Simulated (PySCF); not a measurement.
The numbers are results of r2SCAN-D4/def2-TZVP // r2SCAN-D4/def2-SVP in PySCF, not measurements. All species are isolated molecules in the gas phase. One relaxed conformer stands for a flexible species; it need not be the lowest. Excitations are Tamm–Dancoff values on a coarser integration grid. The basis has no diffuse functions, so Rydberg states are missing or too high.

Reference species (SMILES): `[Br][In]([Br])[Br]` (neutral, multiplicity 1).

| Item | Result |
|---|---|
| T1 excitation (TDA) | 3.75 eV |
| S1 oscillator strength | 0.000 |
| S1–T1 gap (TDA) | 0.32 eV |
| HOMO | -7.79 eV |

Changed species: `C[CH2][In]([Br])[CH2]C` (C–C–In–Br torsion 180°, Br–In–C–C torsion -4°) (2 of 3 Br replaced by C2H5; the reference has 0 of 3 Br replaced by C2H5).

Task: What does the change do to the T1 excitation (TDA), S1 oscillator strength, S1–T1 gap (TDA) and HOMO?

Result: the T1 excitation (TDA) goes up by 0.42 eV, to 4.17 eV; the S1 oscillator strength is nearly the same; the S1–T1 gap (TDA) falls by 0.12 eV, to 0.20 eV; the HOMO rises by 1.66 eV, to -6.13 eV.
